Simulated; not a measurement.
Reaction (redistribution): `[SiH3][CH2][AlH][Br]` + `C[SiH](N)Cl` → `[SiH3][CH2][AlH][Cl]` + `C[SiH](N)Br`

Isolated molecules relaxed with PBE0-D4/def2-TZVP; ΔE leaves out vibrations. CCSD(T)/CBS is the MP2 limit (def2-TZVPP, def2-QZVPP) plus CCSD(T) − MP2 in def2-TZVPP, frozen cores. DFT in def2-TZVPP. For Br outer-core shells are correlated without core-valence functions, which leaves a few kJ/mol of doubt a bond. Scalar relativity is left out up to krypton. One conformer a species, not always the lowest.

`[SiH3][CH2][AlH][Br]`:

Cartesian coordinates in Å:
```
Si 0.417 1.264 0.621
C -0.308 0.194 -0.730
Al -0.146 -1.705 -0.394
Br -1.668 -2.672 0.970
H 1.844 0.900 0.850
H 0.361 2.711 0.280
H -0.319 1.049 1.896
H 0.199 0.434 -1.672
H -1.367 0.454 -0.834
H 0.987 -2.628 -0.987
```

`C[SiH](N)Cl`:

Z-matrix (Å, degrees):
```
C
Si 1 1.853
H 1 1.092 2 110.6
H 1 1.092 2 110.4 3 120.5
H 1 1.093 2 110.6 3 -119.3
N 2 1.706 1 110.0 3 179.0
Cl 2 2.081 1 106.9 3 55.1
H 2 1.480 1 113.9 3 -60.4
H 6 1.008 2 119.7 1 169.1
H 6 1.008 2 120.0 1 -47.8
```

`[SiH3][CH2][AlH][Cl]`:

Cartesian coordinates in Å:
```
Si 1.381 0.454 0.195
C -0.411 0.198 0.664
Al -1.420 -0.841 -0.619
Cl -2.202 0.154 -2.297
H 1.474 1.231 -1.070
H 2.140 1.178 1.252
H 2.043 -0.862 -0.027
H -0.444 -0.307 1.636
H -0.875 1.185 0.774
H -1.686 -2.391 -0.508
```

`C[SiH](N)Br`:

```xyz
10

C     1.206   -0.585    0.453
Si   -0.146    0.612    0.034
N    -1.604   -0.227   -0.250
Br    0.572    1.811   -1.734
H     1.364   -1.290   -0.367
H     0.946   -1.149    1.352
H     2.145   -0.056    0.625
H    -0.409    1.618    1.087
H    -1.609   -1.026   -0.865
H    -2.465    0.291   -0.336
```

| level | ΔE (kJ/mol) |
| --- | --- |
| PBE0-D4 | 3.3 |
| r2SCAN | 3.0 |

Question: What does CCSD(T)/CBS give? (Best estimate.)

Answer: Computed: +3.2 kJ/mol. The listed levels differ from it by 0.1, -0.2 kJ/mol.

Largest T1 diagnostic among the species: 0.010.

CCSD(T)/CBS has its own doubt, a few kJ/mol and more with outer-core shells, so smaller differences from it don't rank the levels.

Wall-clock times of runs on species here (10 atoms): PBE0-D4/def2-TZVPP single point (4 runs), 2.4 to 8.5 s each on 2 to 4 threads; MP2/def2-QZVPP single point (4 runs), 16 to 47 s each on 2 to 4 threads; PBE0-D4/def2-TZVP vibrational analysis (3 runs), 95 s to 5.2 min each on 2 to 4 threads, plus one NVIDIA H100 GPU for one of the runs; CCSD(T)/def2-TZVPP single point (4 runs), 6 s to 6.2 min each on 2 to 4 threads, plus one NVIDIA H100 GPU for one of the runs. They ran on various AMD EPYC, Arm Neoverse and Intel Xeon processors (where recorded). Some hosts and some GPUs were shared, and the program was a development build.
